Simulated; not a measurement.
Ge2C5⁻. Charge -1, multiplicity 2. Geometry r2SCAN-D4/def2-SVP, that of the neutral singlet; atoms count from 1.

```xyz
7

Ge   -1.468    0.173   -1.784
Ge   -1.231   -1.963    0.043
C     0.841   -0.331    1.191
C    -0.196    1.327   -1.190
C     0.106   -1.387    1.132
C     0.657    1.324   -0.225
C     1.291    0.856    0.832
```

The structure comes from a short search, and lower isomers may exist.

Q: Estimate the Mulliken populations from the PBE0/def2-TZVPD orbitals of the program.

A: 
| atom | charge (e) | spin (α − β) |
| --- | --- | --- |
| Ge1 | -0.25 | 0.34 |
| Ge2 | -0.25 | 0.34 |
| C3 | 0.58 | -0.04 |
| C4 | -0.42 | 0.05 |
| C5 | -0.42 | 0.05 |
| C6 | 0.58 | -0.04 |
| C7 | -0.81 | 0.29 |
Mulliken values depend strongly on the basis. With diffuse functions, as here, like atoms can get unlike values, and bond orders can come out too low or too high.

Q: Where does the spin sit?

A: Summed by element: Ge 0.69, C 0.31, of 1 unpaired in all. Largest on single atoms: Ge2 0.34, Ge1 0.34, C7 0.29.

Q: And the Mayer bond orders between heavy atoms (over 0.3)?

A: Ge1–Ge2 0.80 (2.82 Å); Ge1–C4 1.17 (1.82 Å); Ge2–C5 1.17 (1.82 Å); C3–C5 1.97 (1.29 Å); C3–C7 0.99 (1.32 Å); C4–C6 1.97 (1.29 Å); C6–C7 0.99 (1.32 Å).
